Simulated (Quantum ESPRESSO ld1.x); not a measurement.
Values are calculated unless marked as measured or tabulated.
Problem. Species: U15+. Configuration: [Xe] 4f14 5d9. Level of theory: scalar-relativistic Kohn-Sham, LDA (Slater exchange, Perdew-Zunger correlation), spin-polarised, spherical densities, point nucleus; open shells are filled with parallel spins first (ld1.x of Quantum ESPRESSO 7.5). Some entries of the table are withheld. Estimate them.

orbital  occ.  eigenvalue (eV)  <1/r> (bohr^-1)  <r> (bohr)
1s up       1          -116289            123.0     0.01364
1s down     1          -116289            123.0     0.01364
2s up       1         -21958.3            28.96     0.05730
2s down     1         -21958.1            28.96     0.05730
2p up       3         -18282.0            24.15     0.05341
2p down     3         -18281.8            24.15     0.05341
3s up       1         -5739.18            10.67      0.1478
3s down     1         -5739.06            10.67      0.1478
3p up       3         -4719.27            9.317      0.1521
3p down     3         -4719.14            9.317      0.1521
3d up       5         -3836.55            8.647      0.1383
3d down     5         -3836.37            8.647      0.1383
4s up       1         -1653.79            4.661      0.3200
4s down     1         -1653.57            4.661      0.3200
4p up       3         -1320.31            4.097      0.3447
4p down     3         -1320.09            4.097      0.3447
4d up       5         -985.790            3.704      0.3574
4d down     5         -985.536            3.704      0.3574
4f up       7         -631.293            3.365      0.3529
4f down     7         -631.024            3.366      0.3528
5s up       1         -561.273            2.132      0.6580
5s down     1         -560.378            2.133      0.6577
5p up       3         -455.119              (1)      0.7332
5p down     3         -454.129              (2)      0.7331
5d up       5         -341.748            1.591      0.8319
5d down     4         -340.741            1.591      0.8322
6s up       0         -262.156            1.093       1.242
6s down     0         -261.548            1.091       1.243
6p up       0         -224.020           0.9730       1.381
6p down     0         -223.538           0.9711       1.383

Solution. 
(1) 5p up <1/r> (bohr^-1): 1.858
(2) 5p down <1/r> (bohr^-1): 1.859

Timing: the run behind this took 0.9 s on one thread (processor not recorded).
